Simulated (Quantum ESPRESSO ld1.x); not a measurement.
Species: U LXXIX. Configuration: [Ne] 3s2 3p2 (the NIST ground configuration).

Method: scalar-relativistic Kohn-Sham, LDA (Slater exchange, Perdew-Zunger correlation), spin-polarised, spherical densities, point nucleus; open shells are filled with parallel spins first; computed with ld1.x of Quantum ESPRESSO 7.5.

Energy parts (hartree):
total: -19776.430
kinetic: 24480.102
electron-nucleus: -45524.493
Hartree: 1461.945
exchange-correlation: -193.985

Orbitals (lengths in bohr, moments of r in powers of bohr; <r^-3> diverges for s and p1/2; r(max) is where P^2 peaks; r(90%) holds 90 % of the orbital's charge):
1s up: occ. 1; eigenvalue (hartree) -4537.69; r(max) 0.0081; <r^4> 1.949e-07; r(90%) 0.0253
1s down: occ. 1; eigenvalue (hartree) -4537.28; r(max) 0.0081; <r^4> 1.949e-07; r(90%) 0.0253
2s up: occ. 1; eigenvalue (hartree) -1059.40; r(max) 0.048; <r^4> 0.00002544; r(90%) 0.0884
2s down: occ. 1; eigenvalue (hartree) -1059.04; r(max) 0.048; <r^4> 0.00002540; r(90%) 0.0884
2p up: occ. 3; eigenvalue (hartree) -925.474; r(max) 0.041; <r^-3> 48710; <r^4> 0.00002270; r(90%) 0.0860
2p down: occ. 3; eigenvalue (hartree) -925.040; r(max) 0.041; <r^-3> 48710; <r^4> 0.00002266; r(90%) 0.0859
3s up: occ. 1; eigenvalue (hartree) -428.022; r(max) 0.131; <r^4> 0.0006966; r(90%) 0.201
3s down: occ. 1; eigenvalue (hartree) -426.820; r(max) 0.131; <r^4> 0.0006980; r(90%) 0.201
3p up: occ. 2; eigenvalue (hartree) -389.415; r(max) 0.132; <r^-3> 14150; <r^4> 0.0007617; r(90%) 0.206
3p down: occ. 0; eigenvalue (hartree) -388.221; r(max) 0.132; <r^-3> 14140; <r^4> 0.0007638; r(90%) 0.207

The highest occupied level is 3p up at -10596.5 eV. For comparison, the ionisation energy in NIST's Atomic Spectra Database is 11410 eV (theoretical). In exact Kohn-Sham theory the highest level is minus the ionisation energy; the functional's error, spin-orbit coupling or QED terms that a run lacks, the filling of open shells and the uncertainty of a tabulated value can all part the two. The density falls to 0.001 e/bohr^3 at r = 0.43 bohr.

Beside tabulated values, note that scalar-relativistic runs lack spin-orbit coupling.

Time and hardware: the run behind this took 0.58 s (wall time) on one thread (processor not recorded).
